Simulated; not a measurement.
Singlet and triplet states: Al-XY, Y = methyl. Isolated molecules, 0 K electronic values unless said otherwise. Strings in code marks are SMILES.

Quantity: adiabatic spin-state energy, in kJ/mol. Some species have an unstable restricted or a spin-contaminated DFT solution; their geometries come from it and their DFT energies are left out. Coupled cluster starts from unrestricted HF for open shells and from restricted HF for singlets.

A: `[CH3][Al-][CH]=O`: multiplicity 3 minus multiplicity 1
B: `[CH3][Al-][NH2]`: multiplicity 3 minus multiplicity 1
C: `[CH3][Al-][SiH3]`: multiplicity 3 minus multiplicity 1
D: `[CH3][Al-][F]`: multiplicity 3 minus multiplicity 1
E: `[CH3][Al-][CH3]`: multiplicity 3 minus multiplicity 1
F: `[CH3][Al-][Cl]`: multiplicity 3 minus multiplicity 1

Q: Order them by adiabatic spin-state energy (lowest first) at the level LDA/aug-cc-pVTZ // PBE0-D3(BJ)/def2-TZVPD.

A: A (38.34 kJ/mol), C (68.8 kJ/mol), E (82.3 kJ/mol), B (118.2 kJ/mol), D (119.7 kJ/mol), F (125.7 kJ/mol)
